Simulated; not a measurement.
Np VII, 87 electrons, occupied as [Rn] 5f1. Calculated with a radial shooting solver on a logarithmic mesh with Libxc functionals: non-relativistic Kohn-Sham, LB94 model potential, spin-polarised, spherical densities, point nucleus; open shells are filled with parallel spins first (spin-orbit coupling, left out, can overturn this in heavy ions); relativity is left out, which matters for an element this heavy.

Unscreened Slater integrals over Kohn-Sham orbitals (eV). They are taken over the spin-up orbitals.

F0(5f,5f): 22.688
F2(5f,5f): 11.670
F4(5f,5f): 7.7580
F6(5f,5f): 5.7471
F0(5f,6p): 17.040
F2(5f,6p): 7.2216
G2(5f,6p): 3.7241
G4(5f,6p): 2.9603
F0(5f,6s): 18.099
G3(5f,6s): 4.0730
F0(5f,5d): 25.247
F2(5f,5d): 12.677
F4(5f,5d): 8.3805
G1(5f,5d): 15.501
G3(5f,5d): 9.6979
G5(5f,5d): 6.9646
F0(6p,6p): 14.774
F2(6p,6p): 8.1439
F0(6p,6s): 15.347
G1(6p,6s): 10.625
F0(6p,5d): 17.893
F2(6p,5d): 6.0951
G1(6p,5d): 1.6111
G3(6p,5d): 1.6327
F0(6s,6s): 16.021
F0(6s,5d): 19.136
G2(6s,5d): 2.1819
F0(5d,5d): 29.012
F2(5d,5d): 15.455
F4(5d,5d): 10.574

Derived for the open shells (J is the average intra-shell exchange parameter used in DFT+U). 5f: F4/F2 = 0.665, F6/F2 = 0.492, J = (286 F2 + 195 F4 + 250 F6)/6435 = 0.9770 eV.

Timing: the calculation behind this needed 0.53 s of wall time on one thread (processor not recorded).
